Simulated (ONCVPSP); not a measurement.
## Which change was made? (Np, ONCV)

- Element: neptunium
- Generator: ONCVPSP 4.0.1
- Type: optimised norm-conserving Vanderbilt (ONCV)
- Functional: PBE
- Relativity: non-relativistic
- Frozen core: [Xe] 4f14 5d10
- Valence charge: 15
- Reference configuration: 5f4 6s2 6p6 6d1 7s2
- Partial waves: 6s+7s: rc 2.50 bohr, ncon 4, nbas 8, qcut 5.4 1/bohr, 2 projectors; 6p: rc 2.65 bohr, ncon 4, nbas 7, qcut 5 1/bohr, 2 projectors, debl 0.6 Ha; 6d: rc 4.00 bohr, ncon 5, nbas 10, qcut 4 1/bohr, 1 projector; 5f: rc 1.20 bohr, ncon 4, nbas 7, qcut 10.7 1/bohr, 2 projectors, debl 2.8 Ha
- Local potential: polynomial inside 0.85 bohr (lpopt 3, dvloc0 6 Ha)
- Core correction: polynomial model core, fcfact 0.5

In the p channel the program set the typed energies aside and used -0.839, 0.250 Ha.

Cutoffs, loose and tight: the cutoffs (Ha) at which the residual kinetic energy of the hardest occupied pseudo-wave falls to 1 and 0.1 mHa per electron. They do not see the model core or the augmentation charge, which bear on the density cutoff. Test errors are all-electron minus pseudo excitation energies from the reference, over the configurations 5f4 6s2 6p6 6d1 7s1; 5f4 6s2 6p6 6d1 7s0; 5f4 6s2 6p6 6d0 7s0; 5f3 6s2 6p6 6d1 7s2; variants that change the core or the reference have their own tests. The largest error is taken over the tests solved by every variant that gives reliable tests at all, those not shown here included: 5f3 6s2 6p6 6d1 7s2; 5f4 6s2 6p6 6d1 7s0; 5f4 6s2 6p6 6d1 7s1.

The base gives: outcome: generated, projector energies reset by the program; cutoff, loose: 58 Ha; cutoff, tight: 128 Ha; bound ghosts: s, p, d; GHOST(+) flags above zero: s; largest test error (meV): -74.

Q: After one change the result is: outcome: failed: ERROR pspot: first pseudo wave function has node, program will stop. Which change was it?
A. p: debl 2.05
B. s: qcut 7.9; p: qcut 7.3; d: qcut 5.9; f: qcut 15.7
C. f: qcut 15.6
D. s: ncon 5, nbas 9

A: D. The others give: f: qcut 15.6 → outcome: generated, projector energies reset by the program; cutoff, loose: 76 Ha; cutoff, tight: 89 Ha; bound ghosts: s, p, d; GHOST(+) flags above zero: s, f; largest test error (meV): -83 | p: debl 2.05 → outcome: generated; cutoff, loose: 58 Ha; cutoff, tight: 128 Ha; bound ghosts: s, p, d; GHOST(+) flags above zero: s; largest test error (meV): -73 | s: qcut 7.9; p: qcut 7.3; d: qcut 5.9; f: qcut 15.7 → outcome: failed: oncvpsp: lschvkbb ERROR 2 0 100.

Time and hardware: 5 timed runs behind this (2 unconverged or failed) lasted 0.24 to 5.1 s of wall time each (median 5.1 s), on one thread (processor not recorded).
